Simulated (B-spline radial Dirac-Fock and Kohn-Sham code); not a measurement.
**Atomic SCF run for Mt⁴⁺**

ΔSCF core binding energies without Breit or QED terms, calculated with a radial B-spline solver. Keys: rel is the Hamiltonian (dirac, or spin-free x2c and nr, where L3 and M5 stand for the whole 2p and 3d shells), method is hf or an exchange,correlation pair (spin-unpolarised, also for the hole states), nuc the nuclear model, radius_factor scales its radius, rmax is the box in bohr, h the logarithmic mesh step, order the B-spline order, points the quadrature points per cell, c_factor scales the speed of light, and damp, ndamp, maxit and tol steer the iteration. The run stops when the commutator error falls below 10·tol·max(1, Z/10), or the numerical noise floor, and the energy has settled to about 1e-8 Ha; the virial ratio is −V/T.

Input (task.json):

```json
{"items": [{"Z": 109, "q": 4, "cfg": [[1, 0, 2], [2, 0, 2], [2, 1, 6], [3, 0, 2], [3, 1, 6], [3, 2, 10], [4, 0, 2], [4, 1, 6], [4, 2, 10], [4, 3, 14], [5, 0, 2], [5, 1, 6], [5, 2, 10], [5, 3, 14], [6, 0, 2], [6, 1, 6], [6, 2, 5]], "A": 277, "rrms": 6.0196, "do": "settings", "holes": ["K", "L3", "M5"],
  "settings": [{"rel": "dirac", "method": "hf", "nuc": "fermi", "radius_factor": 0.5, "rmax": 60.0, "h": 0.3, "order": 8, "points": 10, "c_factor": 100.0, "maxit": 60, "damp": 0.5, "ndamp": 3, "tol": 1e-08}]}]}
```

Command: `python xray2_run.py task.json out`

Ground-state iterations:

```
iter   energy (Ha)        error
   1   -38364.79794851  5.00e+00
   2   -38372.62795855  7.36e-01
   3   -38380.54397109  1.12e-01
   4   -38380.73010841  3.07e-02
   5   -38380.73721276  8.65e-03
   6   -38380.73853510  2.98e-03
   7   -38380.73861236  6.30e-04
   8   -38380.73861695  5.89e-05
   9   -38380.73861697  6.25e-06
```

The ground state converged in 9 iterations, with total energy -38380.73862 Ha, virial ratio 2.00002 and highest orbital energy -54.16 eV. ΔSCF binding energies: K (1s) 143619.5 eV, L3 (2p3/2) 25256.8 eV, M5 (3d5/2) 5978.9 eV.
